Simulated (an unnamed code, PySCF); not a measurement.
Gas-phase reaction R1 → P1 + P2, each structure at its B3LYP-D3(BJ)/def2-TZVP stationary point, reached from a drawn start (curvature not checked).
R1, F3Ta (SMILES [F][Ta]([F])[F]) (charge 0, multiplicity 3):
```xyz
4

Ta     0.12681    -0.03143    -0.00073
F      1.99962     0.03029    -0.01267
F     -1.02928     1.47673     0.00128
F     -1.09705    -1.47558     0.01223
```
P1, F2Ta (SMILES [F][Ta][F]) (charge 0, multiplicity 4, Z-matrix in Å and degrees):
```
Ta
F 1 1.8916
F 1 1.8917 2 179.68
```
P2: F atom, charge 0, multiplicity 2.

```json
[
 {"level": "HF/def2-SVP", "reaction energy (kcal/mol)": "89.94", "cost": "-"},
 {"level": "HF/def2-TZVPP", "reaction energy (kcal/mol)": "92.02", "cost": "-"},
 {"level": "HF/def2-QZVPP", "reaction energy (kcal/mol)": "92.38", "cost": "-"},
 {"level": "SVWN5/def2-TZVPP", "reaction energy (kcal/mol)": "163.55", "cost": "×0.6"},
 {"level": "revPBE/def2-TZVPP", "reaction energy (kcal/mol)": "137.24", "cost": "×1"},
 {"level": "r2SCAN/def2-TZVPP", "reaction energy (kcal/mol)": "138.21", "cost": "×2"},
 {"level": "B3LYP/def2-TZVPP", "reaction energy (kcal/mol)": "137.36", "cost": "×1"},
 {"level": "PBE0/def2-TZVPP", "reaction energy (kcal/mol)": "134.61", "cost": "×1"},
 {"level": "BHLYP/def2-TZVPP", "reaction energy (kcal/mol)": "128.02", "cost": "×2"},
 {"level": "M06-2X/def2-TZVPP", "reaction energy (kcal/mol)": "134.41", "cost": "-"},
 {"level": "CAM-B3LYP/def2-TZVPP", "reaction energy (kcal/mol)": "140.02", "cost": "×2"},
 {"level": "wB97M-V/def2-TZVPP", "reaction energy (kcal/mol)": "138.42", "cost": "×6"},
 {"level": "MP2/def2-TZVPP", "reaction energy (kcal/mol)": "141.90", "cost": "-"},
 {"level": "MP2/def2-QZVPP", "reaction energy (kcal/mol)": "144.22", "cost": "-"},
 {"level": "MP2/CBS(def2-TZVPP, def2-QZVPP)", "reaction energy (kcal/mol)": "145.65", "cost": "-"},
 {"level": "SCS-MP2/def2-QZVPP", "reaction energy (kcal/mol)": "144.37", "cost": "-"},
 {"level": "CCSD/def2-QZVPP", "reaction energy (kcal/mol)": "132.69", "cost": "-"},
 {"level": "CCSD(T)/def2-SVP", "reaction energy (kcal/mol)": "128.14", "cost": "×3"},
 {"level": "CCSD(T)/def2-QZVPP", "reaction energy (kcal/mol)": "136.66", "cost": "×500*"},
 {"level": "CCSD(T)/CBS(def2-TZVPP, def2-QZVPP)", "reaction energy (kcal/mol)": "138.01", "cost": "×500*"}
]
```

P less R. No zero-point or thermal terms; open shells are unrestricted; no spin–orbit coupling. The spin states of the d-block species are the ones drawn and need not be the lowest.

Correlated levels freeze the cores. CBS: X⁻³ extrapolation of the correlation energy, Hartree–Fock from the larger set.

Programs: unnamed code (Gaussian basis) for Hartree–Fock, density functionals and correlated methods; PySCF for M06-2X. No computed number here is a measurement. Elements past Kr take the def2 small-core potentials, without spin–orbit coupling.

Costs are rough ratios of core time to PBE/def2-TZVPP (about 12 s over the structures, on one shared machine); a dash marks a level with no comparable run of its own. A star marks coupled-cluster runs past 200 virtual orbitals, where the program's memory plan changes under this machine's limit, so their costs aren't comparable with smaller runs.

The unnamed code is a first-principles code.
